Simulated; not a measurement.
Question: Charge is removed step by step from the 4p3/2 level of the antimony ion Sb+, starting from [Ar] 3d10 4s2 4p(1/2: 2, 3/2: 4) 4d10 5s2 5p2. Level of theory: Dirac Kohn-Sham, LDA (Slater exchange, Perdew-Wang correlation), spin-unpolarised, spherical densities, finite nucleus; open shells fill j = l - 1/2 first; Fermi nuclear charge, rms radius 4.6802 fm (a radial shooting solver on a logarithmic mesh with Libxc functionals). At the starting occupation the eigenvalue is -107.07 eV. Estimate the energy to remove one whole electron from this level, the eigenvalue at the end, and how far E(n) bends from a straight line.

Answer: Delta-SCF 116.13 eV; final eigenvalue -125.46 eV; the deviation from the straight line is -2.299 eV at 0.5 electron removed, the largest on the grid computed. Slater's transition state (half an electron removed) gives 116.07 eV. Integrating minus the eigenvalue over the occupation (Janak's theorem) gives 116.13 eV. The mean slope of the eigenvalue, de/dn, is 18.4 eV per electron.

Run times: 5 timed runs behind this took 0.12 to 0.13 s of wall time each (median 0.13 s), on one thread (processor not recorded).
